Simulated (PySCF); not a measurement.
**Field gradients at the hydrogen positions**

Species: In(NH3)Me3, C3H12InN.
Geometry (PBE0-D3(BJ)/def2-SVP, Å), atoms numbered from 1 in this order:
```xyz
17
C3H12InN angstrom
In    -0.0464   -0.0138   -0.4441
N      0.2192    0.0637    1.9692
H     -0.6805    0.1888    2.4317
H      0.8210    0.8343    2.2571
H      0.6305   -0.7969    2.3282
C      2.0896   -0.0452   -0.9124
H      2.2439   -0.0976   -2.0019
H      2.5863   -0.9228   -0.4687
H      2.5989    0.8624   -0.5516
C     -1.1458    1.8695   -0.6114
H     -1.3665    2.0930   -1.6673
H     -0.5649    2.7160   -0.2118
H     -2.1083    1.8245   -0.0775
C     -1.1720   -1.8890   -0.4824
H     -2.1171   -1.8028    0.0773
H     -0.5891   -2.7210   -0.0562
H     -1.4273   -2.1638   -1.5181
```

Level: PBE0/pcSseg-1 (def2-TZVP on In) (PySCF, non-relativistic but for the core potentials past Kr); Q(2H) = 0.00286 b; rigid geometry, the same for H and D, with no vibrational averaging.

Q: Tabulate Vzz, the asymmetry η and χzz = 234.96 MHz × Q × Vzz for every hydrogen position.

A: 
| atom | bonded to | bond length (Å) | Vzz (au) | η | χzz (kHz) |
| --- | --- | --- | --- | --- | --- |
| H3 | N2 | 1.019 | 0.3816 | 0.11 | 256 |
| H4 | N2 | 1.019 | 0.3818 | 0.11 | 257 |
| H5 | N2 | 1.019 | 0.3818 | 0.11 | 257 |
| H7 | C6 | 1.102 | 0.3043 | 0.05 | 204 |
| H8 | C6 | 1.102 | 0.3044 | 0.06 | 205 |
| H9 | C6 | 1.102 | 0.3047 | 0.06 | 205 |
| H11 | C10 | 1.102 | 0.3043 | 0.05 | 204 |
| H12 | C10 | 1.102 | 0.3046 | 0.06 | 205 |
| H13 | C10 | 1.102 | 0.3046 | 0.06 | 205 |
| H15 | C14 | 1.102 | 0.3044 | 0.06 | 205 |
| H16 | C14 | 1.102 | 0.3046 | 0.06 | 205 |
| H17 | C14 | 1.102 | 0.3045 | 0.05 | 205 |

Q: Average by the element that carries the hydrogen.

A: on N: 257 kHz over 3 positions, mean bond length 1.019 Å; on C: 205 kHz over 9 positions, mean bond length 1.102 Å.

Q: Give the 2H NMR doublet splittings at H5 for a magnetic field along the z, y and x axes of the gradient: 3χ/2, 3χ(1 + η)/4, 3χ(1 − η)/4.

A: With |χ| = 256.6 kHz and η = 0.113: 385, 214 and 171 kHz, to first order and without motion.

Geometry: PBE0-D3(BJ)/def2-SVP; no solvent, vibrations or thermal averaging. Atoms past krypton carry effective core potentials; spin–orbit coupling is left out. With so small a basis the couplings can be 20 % off.

Run time: the PBE0/pcSseg-1 In:def2-TZVP NMR shielding run behind this (17 atoms in its input) took 1.7 min of wall time on one thread of Intel Xeon at 2.5 GHz, with a peak memory of 1 GiB. The host was shared with other jobs, which can slow a run.
